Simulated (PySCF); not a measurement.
Al(Me)2(OH) anion (C₂H₇AlO), SMILES [Al]([CH3])([CH3])[OH] (connectivity only; charge and spin as stated), charge -1, multiplicity 2. Atoms are numbered in the order given.

```xyz
11

Al     0.2928    -0.2256    -0.2711
C     -1.4923    -1.1378    -0.1209
H     -1.4214    -2.2009     0.1684
H     -2.0868    -1.0913    -1.0515
H     -2.0881    -0.6319     0.6676
C      0.0544     1.7004    -0.8326
H      0.9987     2.2723    -0.8750
H     -0.6017     2.2178    -0.1006
H     -0.4258     1.8029    -1.8235
O      1.0591    -0.3447     1.3572
H      1.9739    -0.0544     1.4024
```
Charge -1, spin multiplicity 2.

Coordinates come from a r2SCAN-D4/def2-SVPD optimisation. The spin state was assumed, not searched. The isomer is the one that the SMILES or the coordinates give; other isomers of the formula were not compared. Other conformers were not sampled.

Two levels are set side by side: PBE/pcH-1 (PySCF) and PBE0/pcH-1 (PySCF). Contact hyperfine couplings, same geometry. Differences are taken from unrounded values.

```
quantity                         PBE0    PBE  PBE minus PBE0
------------------------------  -----  -----  --------------
A(iso) of 27Al, atom Al1 (MHz)  383.8  358.2           -25.7
A(iso) of 13C, atom C2 (MHz)     62.6   67.5             4.9
A(iso) of 1H, atom H3 (MHz)      -0.4   -0.2             0.2
A(iso) of 1H, atom H4 (MHz)      -2.4   -2.1             0.2
A(iso) of 1H, atom H5 (MHz)      22.2   22.6             0.4
A(iso) of 13C, atom C6 (MHz)     86.0   92.6             6.6
A(iso) of 1H, atom H7 (MHz)      -1.0   -0.8             0.2
A(iso) of 1H, atom H8 (MHz)      25.4   25.9             0.4
A(iso) of 1H, atom H9 (MHz)      -3.2   -3.0             0.2
A(iso) of 17O, atom O10 (MHz)   -18.2  -16.0             2.2
A(iso) of 1H, atom H11 (MHz)     -4.0   -3.7             0.3
```

Rough cost on one machine, each run with all the roots and properties that it gave: PBE0 against PBE within a factor of 2.
